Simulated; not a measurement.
C₈H₁₄HfS₃⁺, that is HfCp(SMe)3 with one electron fewer. Charge 1, multiplicity 2. Geometry r2SCAN-D4/def2-SVP, that of the neutral singlet; atoms count from 1.

```csv
atom,x (Å),y (Å),z (Å)
Hf1,0.4283,-0.3667,0.3496
C2,-1.7023,0.1839,-0.9081
C3,-0.6186,0.5207,-1.7619
C4,0.0819,1.6117,-1.1726
C5,-0.5645,1.9427,0.0464
C6,-1.6642,1.0559,0.2134
H7,-2.4248,-0.6159,-1.0769
H8,-0.3738,0.0404,-2.7094
H9,0.9666,2.0970,-1.5886
H10,-0.2730,2.7341,0.7370
H11,-2.3552,1.0512,1.0575
S12,2.1602,-1.5154,-0.9374
C13,1.3860,-2.2520,-2.4277
H14,1.9604,-3.1524,-2.6875
H15,1.4357,-1.5493,-3.2724
H16,0.3423,-2.5459,-2.2463
S17,-0.7273,-2.2679,1.3623
C18,-2.3555,-1.7839,2.0459
H19,-2.2497,-0.9862,2.7942
H20,-2.7854,-2.6690,2.5351
H21,-3.0392,-1.4572,1.2485
S22,1.7520,0.5426,2.1926
C23,2.5249,2.1056,1.6260
H24,3.5213,2.1691,2.0865
H25,1.9269,2.9667,1.9605
H26,2.6472,2.1403,0.5336
```

In the def2 sets Hf takes a core potential; there is no spin–orbit coupling. Single mean-field runs in def2-TZVP are fitted with def2-universal-jkfit.

**Question.** Estimate the Mulliken populations from the PBE0/def2-TZVP orbitals of the program.

**Answer.** 
```
atom  charge (e)  spin (α − β)  d electrons
 Hf1        0.67         -0.11         2.11
  C2       -0.12          0.03            –
  C3       -0.15          0.05            –
  C4       -0.12          0.00            –
  C5       -0.13          0.06            –
  C6       -0.12         -0.01            –
  H7        0.19          0.00            –
  H8        0.17          0.00            –
  H9        0.18          0.00            –
 H10        0.18          0.00            –
 H11        0.18          0.00            –
 S12       -0.11          0.42            –
 C13       -0.39         -0.01            –
 H14        0.20          0.00            –
 H15        0.18          0.02            –
 H16        0.18          0.00            –
 S17       -0.17          0.21            –
 C18       -0.37         -0.01            –
 H19        0.17          0.01            –
 H20        0.20          0.00            –
 H21        0.15          0.00            –
 S22       -0.14          0.33            –
 C23       -0.37          0.00            –
 H24        0.20          0.00            –
 H25        0.18          0.02            –
 H26        0.16          0.00            –
```
Mulliken values depend strongly on the basis.

**Question.** Where does the spin sit?

**Answer.** Summed by element: Hf -0.11, C 0.11, H 0.05, S 0.95, of 1 unpaired in all. Largest on single atoms: S12 0.42, S22 0.33, S17 0.21.

**Question.** And the Mayer bond orders between heavy atoms (over 0.3)?

**Answer.** Hf1–C2 0.34 (2.53 Å); Hf1–C3 0.35 (2.52 Å); Hf1–C4 0.35 (2.52 Å); Hf1–C5 0.35 (2.53 Å); Hf1–C6 0.32 (2.53 Å); Hf1–S12 1.07 (2.44 Å); Hf1–S17 1.21 (2.44 Å); Hf1–S22 1.09 (2.44 Å); C2–C3 1.22 (1.42 Å); C2–C6 1.22 (1.42 Å); C3–C4 1.23 (1.42 Å); C4–C5 1.19 (1.42 Å); C5–C6 1.23 (1.42 Å); S12–C13 0.99 (1.83 Å); S17–C18 0.99 (1.83 Å); S22–C23 0.98 (1.83 Å).
